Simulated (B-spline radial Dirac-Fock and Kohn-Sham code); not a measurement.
# Cm⁺: non-radiative channels of the 1s vacancy

System: Cm⁺ in the configuration 1s2 2s2 2p6 3s2 3p6 3d10 4s2 4p6 4d10 4f14 5s2 5p6 5d10 5f7 6s2 6p6 7s1 7p1 (not the ground configuration).

These are calculated numbers from a radial B-spline solver; the model is independent-particle radiative and Coulomb Auger rates from relativistic LDA hole-state orbitals, with Dirac-Fock energies. Kinetic energies are configuration averages from the vacuum level; the two-hole energies are estimated from single-hole states. The rates lack the Breit term, which in heavy atoms raises K-L1L1 and K-L1L2.

```csv
transition,kinetic energy (eV),width (meV),share (%)
K-L1L1,78811.2,233,10.5
K-L1L2,79693.0,382,17.2
K-L2L2,80462.8,22.4,1.0
K-L1L3,84421.7,182,8.2
K-L2L3,85232.5,393,17.7
K-L3L3,89952.0,118,5.3
K-L1M1,97206.7,96.2,4.3
K-L1M2,97584.9,90.2,4.1
K-L2M1,98072.7,63.4,2.9
K-L1M3,98706.6,46.0,2.1
K-L2M3,99578.2,83.7,3.8
K-L1N1,101931.8,25.9,1.2
K-L1N2,102110.5,24.3,1.1
K-L1N3,102413.7,12.4,0.6
K-L3M1,102762.4,28.9,1.3
K-L2N1,102808.4,16.1,0.7
K-L3M2,103146.4,70.5,3.2
K-L2N3,103291.6,21.8,1.0
K-L3M3,104272.0,50.4,2.3
K-L3M4,104868.9,12.8,0.6
K-L3N2,107672.5,17.9,0.8
K-L3N3,107976.5,13.2,0.6
K-M1M2,115832.6,15.2,0.7
K-M2M3,117325.5,15.3,0.7
```

The listed channels hold 92 % of the non-radiative rate. Summed by principal shells, of 2.22 eV in all: KLL 60.0 %, KLM 26.1 %, KLN 6.9 %, KMM 2.7 %, KLO 1.8 %, KMN 1.4 %.
